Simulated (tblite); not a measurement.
C6H14BFO.
Atom-mapped SMILES: `[CH3:1][CH2:2][B@@H-:3]([F:4])[O+:5]1[CH2:6][CH2:7][CH2:8][CH2:9]1` (hydrogens: H10, H11, H12 on C1; H13, H14 on C2; H15 on B3; H16, H17 on C6; H18, H19 on C7; H20, H21 on C8; H22, H23 on C9)

Computed with GFN2-xTB (tblite), gas phase: L-BFGS steps from a force-field or distance-geometry start until the largest atomic force falls under 0.01 eV/Å.

Step 53: E = -818.2783 eV
```
atom  x, y, z in Å  |  force x, y, z in eV/Å
C1      2.8739   -0.6771    0.5036    0.002  -0.016   0.003
C2      2.2279    0.7094    0.5230    0.004   0.008   0.002
B3      1.0744    0.9590   -0.5919    0.050   0.011   0.010
F4      1.1603    0.1756   -1.7221   -0.024   0.028  -0.006
O5     -0.3627    0.4104    0.1413   -0.049  -0.011  -0.026
C6     -1.5582    1.1141   -0.1901   -0.026  -0.008  -0.003
C7     -2.6551    0.2207    0.3742    0.000  -0.002  -0.031
C8     -2.1471   -1.1539   -0.0625    0.047   0.029   0.007
C9     -0.6244   -0.9999    0.0415    0.002   0.025   0.012
H10     3.7452   -0.7213    1.1567   -0.006   0.044   0.007
H11     3.1931   -0.9281   -0.5055   -0.029  -0.006   0.016
H12     2.1677   -1.4324    0.8425    0.009  -0.050  -0.052
H13     1.8206    0.8917    1.5209    0.000   0.037   0.003
H14     3.0119    1.4562    0.3802    0.018  -0.020  -0.029
H15     0.8254    2.0930   -0.8583   -0.015  -0.023   0.034
H16    -1.6616    1.2168   -1.2775    0.049   0.000   0.019
H17    -1.4911    2.1046    0.2612   -0.022  -0.034   0.018
H18    -2.6817    0.2984    1.4626   -0.008   0.000  -0.046
H19    -3.6380    0.4512   -0.0292    0.008   0.036   0.022
H20    -2.5180   -1.9648    0.5628    0.002   0.042  -0.065
H21    -2.4380   -1.3343   -1.0991    0.002  -0.072   0.075
H22    -0.1065   -1.4083   -0.8296   -0.008  -0.003   0.044
H23    -0.2229   -1.4539    0.9511   -0.006  -0.018  -0.014
```

Step 54: E = -818.2793 eV
```
atom  x, y, z in Å  |  force x, y, z in eV/Å
C1      2.8704   -0.6764    0.5019   -0.022   0.043   0.007
C2      2.2312    0.7131    0.5257   -0.034   0.014  -0.015
B3      1.0735    0.9603   -0.5861    0.054   0.019   0.000
F4      1.1631    0.1754   -1.7152   -0.026   0.044  -0.018
O5     -0.3639    0.4075    0.1410    0.007  -0.002   0.023
C6     -1.5580    1.1128   -0.1910    0.020  -0.019  -0.009
C7     -2.6543    0.2210    0.3720   -0.006  -0.004  -0.022
C8     -2.1468   -1.1536   -0.0613    0.042  -0.003  -0.003
C9     -0.6247   -1.0030    0.0435    0.013   0.042   0.005
H10     3.7408   -0.7264    1.1515    0.050   0.035   0.064
H11     3.1866   -0.9231   -0.5062    0.005  -0.020  -0.076
H12     2.1626   -1.4305    0.8333   -0.037  -0.083  -0.006
H13     1.8275    0.9004    1.5244    0.016   0.027   0.000
H14     3.0178    1.4563    0.3752    0.003  -0.030  -0.017
H15     0.8201    2.0946   -0.8519   -0.004  -0.044   0.030
H16    -1.6574    1.2143   -1.2779    0.031   0.007  -0.011
H17    -1.4881    2.1032    0.2587   -0.029  -0.021   0.029
H18    -2.6840    0.2996    1.4593   -0.004   0.005  -0.011
H19    -3.6348    0.4517   -0.0332   -0.042   0.040   0.003
H20    -2.5202   -1.9632    0.5625   -0.006   0.019  -0.031
H21    -2.4365   -1.3370   -1.0965   -0.007  -0.067   0.031
H22    -0.1061   -1.4118   -0.8271   -0.013  -0.005   0.042
H23    -0.2236   -1.4582    0.9532   -0.011   0.000  -0.018
```

Step 55: E = -818.2798 eV
```
atom  x, y, z in Å  |  force x, y, z in eV/Å
C1      2.8560   -0.6875    0.4982    0.010  -0.039  -0.030
C2      2.2316    0.7093    0.5294   -0.051   0.016  -0.056
B3      1.0719    0.9732   -0.5788    0.041   0.023  -0.015
F4      1.1560    0.1976   -1.7169   -0.017   0.069   0.005
O5     -0.3660    0.4195    0.1400    0.042  -0.005   0.053
C6     -1.5649    1.1143   -0.2000    0.072  -0.021  -0.008
C7     -2.6530    0.2169    0.3675   -0.015  -0.003  -0.025
C8     -2.1336   -1.1544   -0.0602    0.029  -0.021  -0.011
C9     -0.6139   -0.9942    0.0527    0.016   0.047   0.006
H10     3.7474   -0.7368    1.1254   -0.065   0.002  -0.008
H11     3.1425   -0.9472   -0.5208   -0.026   0.027   0.078
H12     2.1465   -1.4354    0.8534    0.080   0.014  -0.029
H13     1.8315    0.8994    1.5294    0.037   0.019  -0.010
H14     3.0261    1.4447    0.3767   -0.021  -0.047  -0.010
H15     0.8217    2.1125   -0.8329    0.010  -0.077   0.033
H16    -1.6606    1.2055   -1.2878    0.021   0.014  -0.021
H17    -1.5023    2.1091    0.2419   -0.032  -0.035   0.028
H18    -2.6815    0.2988    1.4538   -0.003   0.011   0.017
H19    -3.6356    0.4391   -0.0357   -0.057   0.034  -0.013
H20    -2.5064   -1.9658    0.5592   -0.014  -0.009   0.019
H21    -2.4172   -1.3438   -1.0949   -0.007  -0.052  -0.014
H22    -0.0868   -1.4061   -0.8118   -0.021   0.004   0.047
H23    -0.2141   -1.4417    0.9680   -0.029   0.027  -0.036
```

Q: Estimate the geometry and energy of step 56. (The exact step hangs on the optimiser's Hessian estimate; all steps are aligned on step 55, rigid shifts and turns removed.)

A: E = -818.2808 eV, largest force 0.060 eV/Å
```
atom  x, y, z in Å  |  force x, y, z in eV/Å
C1      2.8640   -0.6823    0.5009   -0.008  -0.012  -0.009
C2      2.2308    0.7104    0.5269   -0.031   0.006  -0.027
B3      1.0746    0.9672   -0.5838    0.018   0.010  -0.008
F4      1.1583    0.1878   -1.7176   -0.013   0.050  -0.010
O5     -0.3655    0.4139    0.1398    0.037   0.005   0.047
C6     -1.5619    1.1137   -0.1956    0.044  -0.014  -0.006
C7     -2.6541    0.2190    0.3692   -0.012   0.001  -0.019
C8     -2.1395   -1.1536   -0.0609    0.007  -0.016  -0.008
C9     -0.6193   -0.9975    0.0480    0.010   0.027   0.008
H10     3.7450   -0.7290    1.1402   -0.019   0.012   0.016
H11     3.1656   -0.9362   -0.5127   -0.005   0.008   0.005
H12     2.1567   -1.4358    0.8435    0.030  -0.014  -0.014
H13     1.8281    0.8998    1.5258    0.026   0.021  -0.006
H14     3.0218    1.4492    0.3761   -0.004  -0.031  -0.014
H15     0.8213    2.1030   -0.8424    0.005  -0.040   0.028
H16    -1.6587    1.2116   -1.2826    0.021   0.010  -0.022
H17    -1.4965    2.1055    0.2519   -0.027  -0.020   0.028
H18    -2.6826    0.2989    1.4560   -0.001   0.008   0.005
H19    -3.6365    0.4467   -0.0331   -0.039   0.028  -0.012
H20    -2.5134   -1.9638    0.5596   -0.009  -0.008   0.018
H21    -2.4274   -1.3428   -1.0945   -0.003  -0.047  -0.014
H22    -0.0968   -1.4091   -0.8186   -0.008   0.000   0.027
H23    -0.2188   -1.4496    0.9599   -0.018   0.016  -0.015
```

The energy changes by -0.0010 eV. The first-order estimate −F·Δx gives -0.0015 eV and the mean of the old and new forces, exact on a quadratic surface, -0.0010 eV. The step makes an angle of 84° with the force vector and moves no atom by more than 0.027 Å.

The cost below is that of the whole relaxation. The run took 1.8 s on an Arm Neoverse N1 with one thread, shared host with 64 logical CPUs at a one-minute load of 61.
